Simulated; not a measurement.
Consider the ligand exchange at a B–C bond: `NBC(N)S` + `OC[SiH2]F` → `NBOC[SiH2]F` + `NCS`.

Gas-phase electronic energies from the program, PBE0-D4/def2-TZVP geometries. CCSD(T)/CBS adds triple-zeta CCSD(T) − MP2 to the extrapolated MP2 energy (def2 sets, frozen cores). DFT in def2-TZVPP. B3LYP here is the variant with VWN-RPA as its local correlation; programs differ in this. Each species was taken in one conformer, which may not be the lowest.

```json
{"level": "PBE0-D4", "ΔE (kcal/mol)": "-26.5", "difference from CCSD(T)/CBS": "1.6"}
{"level": "ωB97M-V", "ΔE (kcal/mol)": "-27.9", "difference from CCSD(T)/CBS": "0.2"}
{"level": "B2PLYP", "ΔE (kcal/mol)": "-28.9", "difference from CCSD(T)/CBS": "-0.8"}
{"level": "PBE", "ΔE (kcal/mol)": "-25.7", "difference from CCSD(T)/CBS": "2.4"}
{"level": "r2SCAN", "ΔE (kcal/mol)": "-27.5", "difference from CCSD(T)/CBS": "0.6"}
{"level": "B3LYP", "ΔE (kcal/mol)": "-29.0", "difference from CCSD(T)/CBS": "-0.9"}
{"level": "HF/def2-TZVPP", "ΔE (kcal/mol)": "-32.8", "difference from CCSD(T)/CBS": "-4.7"}
{"level": "SCS-MP2/def2-TZVPP", "ΔE (kcal/mol)": "-28.8", "difference from CCSD(T)/CBS": "-0.7"}
{"level": "CCSD(T)/def2-TZVPP", "ΔE (kcal/mol)": "-28.1", "difference from CCSD(T)/CBS": "0.0"}
{"level": "MP2/CBS(def2)", "ΔE (kcal/mol)": "-28.0", "difference from CCSD(T)/CBS": "0.1"}
{"level": "CCSD(T)/CBS", "ΔE (kcal/mol)": "-28.1", "difference from CCSD(T)/CBS": "0"}
```

Largest T1 diagnostic among the species: 0.012.

From PBE to PBE0 (25 % exact exchange), in def2-TZVPP and without D4, ΔE moves by −1.3 kcal/mol. The D4 term adds +1.0 kcal/mol with B3LYP and +0.5 kcal/mol with PBE0; it sums over pairs of atoms, weighted by their polarisabilities, and B3LYP, whose exchange is more repulsive, gets the larger term. In def2-TZVPP, CCSD(T) changes the Hartree–Fock value by +4.6 kcal/mol (the triples alone add +0.7 kcal/mol) and MP2 changes it by +4.7 kcal/mol.

CCSD(T)/CBS has its own doubt, a few kJ/mol and more with outer-core shells, so smaller differences from it don't rank the levels.

Wall-clock times of runs on species here (8 to 13 atoms): PBE0-D4/def2-TZVPP single point (4 runs), 1.8 to 3.2 s each on 2 to 4 threads, plus one NVIDIA H100 GPU for one of the runs; B97M-V/def2-TZVPP single point (3 runs), 6 to 12 s each on 2 to 4 threads; PBE0-D4/def2-TZVP relaxation (4 runs), 14 to 43 s each on 2 to 4 threads, plus one NVIDIA H100 GPU for one of the runs; PBE0-D4/def2-TZVP vibrational analysis (3 runs), 53 s to 2.5 min each on 2 to 4 threads. They ran on various AMD EPYC and Arm Neoverse processors (where recorded). Some hosts and some GPUs were shared, and the program was a development build.
